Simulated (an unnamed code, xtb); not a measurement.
Final energies of [H3O4Si]−, multiplicity 1 in kcal/mol relative to the start "torsions set: O3-Si2-O4-H7 = 120 deg, O3-Si2-O5-H8 = 180 deg", each level at its own relaxed geometry (xtb for GFN2-xTB, else the unnamed code in def2-TZVPD; the unnamed code runs restricted). A star marks a level that ends at another structure (bonds, symmetry or shape) than PBE0. An optimiser finds the nearest stationary point, so a lower structure may exist.

The structure taken as zero, at PBE0/def2-TZVPD:

```xyz
8

O     -1.3211     0.7781     0.6038
Si    -0.0721     0.0426     0.0329
O     -0.4077    -1.2144    -1.0371
O      0.9960     1.0130    -0.8360
O      0.9189    -0.6859     1.1838
H     -1.3288    -1.4486    -0.9108
H      0.5202     1.8124    -1.0679
H      0.6944    -0.2970     2.0310
```
Charge -1, spin multiplicity 1.

```json
[
 {"start": "torsions set: O3-Si2-O4-H7 = 0 deg, O3-Si2-O5-H8 = 0 deg", "ends at PBE0 as": "same bonds (C3); against the zero: nearly the same geometry", "GFN2-xTB": "-0.9*", "PBE": "0.0", "PBE0": "0.0"},
 {"start": "torsions set: O3-Si2-O4-H7 = 120 deg, O3-Si2-O5-H8 = 180 deg", "ends at PBE0 as": "same bonds (C3)", "GFN2-xTB": "0.0", "PBE": "0.0", "PBE0": "0.0"}
]
```

* torsions set: O3-Si2-O4-H7 = 0 deg, O3-Si2-O5-H8 = 0 deg, GFN2-xTB: same bonds (C1); against PBE0: another conformation, H–O–Si–O torsions 21/39/40/65/84/108° against 17/109°.
